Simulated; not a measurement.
All-electron atom: La2+ in [Xe] 6p1 (not the ground configuration). Calculated with a radial shooting solver on a logarithmic mesh with Libxc functionals: scalar-relativistic Kohn-Sham, r2SCAN, spin-polarised, spherical densities, finite nucleus; open shells are filled with parallel spins first (spin-orbit coupling, left out, can overturn this in heavy ions); meta-GGA in the generalised Kohn-Sham scheme; Fermi nuclear charge, rms radius 4.855 fm.

Normalised radial functions P(r) = r R(r), r in bohr:

r,5s down
0.002211,0.0630
0.002997,0.0790
0.004062,0.0971
0.005549,0.1168
0.007521,0.1342
0.01019,0.1451
0.01392,0.1418
0.01887,0.1147
0.02558,0.0550
0.03466,-0.0389
0.04736,-0.1519
0.06418,-0.2292
0.08698,-0.2029
0.1188,-0.0231
0.161,0.2299
0.2183,0.3434
0.2958,0.1204
0.4041,-0.3317
0.5477,-0.5063
0.7422,-0.0901
1.014,0.6139
1.374,0.9550
1.863,0.7578
2.524,0.3534
3.448,0.0884
4.674,0.0109
6.334,0.0005
8.653,0.0000
11.73,0.0000

5s down: eigenvalue -55.924 eV, 4 radial nodes at r = 0.0309, 0.122, 0.323, 0.773 bohr, <r> = 1.55 bohr, 90 % of the charge inside 2.22 bohr.

Cost: the run behind this took 0.15 s of wall time on one thread (processor not recorded).
